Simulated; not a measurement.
PBE against PBE0 for [C3H9O2Si]+, multiplicity 1. Each level is taken at its own relaxed geometries (where no basis is named, def2-TZVP; DFT functionals carry a dispersion term only where D3 is named).

The structure compared is the lowest at PBE0 among those that both levels reach and that pass the checks made (modes over 15 cm⁻¹, clear bonding, no singlet with degenerate open orbitals and, where defined, T1 under 0.022 for singlets or 0.03 for open shells and <S²> within 0.1 of the pure value). Its geometry at PBE0:

```xyz
15

C     -2.0196    -1.8388    -0.0902
O     -0.6005    -1.5902    -0.0870
Si     0.3166    -0.3271    -0.0214
C      2.1161    -0.5682    -0.0491
O     -0.3901     1.0676     0.0644
C     -0.0110     2.4519     0.1410
H     -2.5745    -0.9040    -0.0264
H     -2.2551    -2.3625    -1.0142
H     -2.2391    -2.4744     0.7650
H      2.5607    -0.1578     0.8623
H      2.3460    -1.6321    -0.1206
H      2.5499    -0.0407    -0.9035
H     -0.4307     2.8567     1.0595
H     -0.4421     2.9583    -0.7201
H      1.0735     2.5613     0.1403
```
Charge +1, spin multiplicity 1.

| quantity | PBE | PBE0 | PBE − PBE0 |
|---|---|---|---|
| CO/[Si](C)=[O+]/C (C1) above CO/[Si](C)=[O+]/C (Cs) [another conformation, C–O–Si–O torsions 180° against 0/180°] (kcal/mol) | 2.9 | 2.7 | +0.1 |
| mean C–H bond (Å) | 1.097 | 1.090 | +0.007 |
| mean C–Si bond (Å) | 1.829 | 1.816 | +0.013 |
| mean O–C bond (Å) | 1.457 | 1.439 | +0.018 |
| mean O–Si bond (Å) | 1.584 | 1.564 | +0.020 |
| highest mode (cm⁻¹) | 3105 | 3192 | -86 |
| harmonic zero-point energy (kcal/mol) | 74.86 | 77.28 | -2.43 |

Energy differences are electronic, without zero-point terms. The ab initio and DFT runs are restricted. Only some starts were tried; other isomers or loose complexes may lie lower. Modes are matched by rank, not by symmetry. 

PBE0 is itself an approximate functional, so these are differences between two approximations. Differences are taken before rounding.
Bonds are judged by distance (1.2 times the sum of covalent radii, 1.32 for bridging hydrogen, 1.5 where pieces are held stiffly; atoms across a flat four-ring of two O, N, S or halogen bridges, and doubly bridged s-block atoms, are not joined).
